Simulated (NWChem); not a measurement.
AlNH$_{4}$OF$_{2}$; SMILES of its parts N.[OH][Al]([F])[F]

```xyz
9

Al    -0.0528     0.0869     0.2395
F      1.2431    -0.6844     1.0026
F     -1.5730    -0.4223     0.7748
O      0.1433     1.7149    -0.3125
H      0.1597     2.4684     0.2950
N      0.0199    -0.7364    -1.5986
H     -0.8487    -1.2360    -1.8334
H      0.8087    -1.3899    -1.6988
H      0.1461     0.0378    -2.2673
```
Atoms are numbered in this order, from 1.

Level: PBE-D3(BJ)/def2-SVP (NWChem), optimised geometry, unscaled harmonic frequencies. 

List the harmonic frequencies with IR intensities, and the thermochemistry.


| frequency (cm⁻¹) | IR intensity (km/mol) |
|---|---|
| 116 | 0.0 |
| 131 | 12.3 |
| 152 | 0.0 |
| 193 | 72.4 |
| 240 | 14.8 |
| 253 | 81.1 |
| 274 | 83.5 |
| 482 | 33.6 |
| 603 | 119.3 |
| 613 | 13.8 |
| 619 | 13.5 |
| 680 | 91.2 |
| 881 | 143.8 |
| 890 | 156.3 |
| 1150 | 213.8 |
| 1565 | 23.7 |
| 1569 | 23.9 |
| 3383 | 16.3 |
| 3507 | 65.8 |
| 3517 | 60.1 |
| 3834 | 51.3 |

| Property | Value |
|---|---|
| zero-point energy | 35.2 kcal/mol |
| thermal correction to the enthalpy at 298.15 K (with zero-point energy) | 40.7 kcal/mol |
| heat capacity Cv | 25.4 cal/(mol K) |
| entropy at 298.15 K and 1 atm (symmetry number 1) | 85.0 cal/(mol K) |
| dipole moment | 4.88 D |

Rigid rotor and harmonic oscillator.
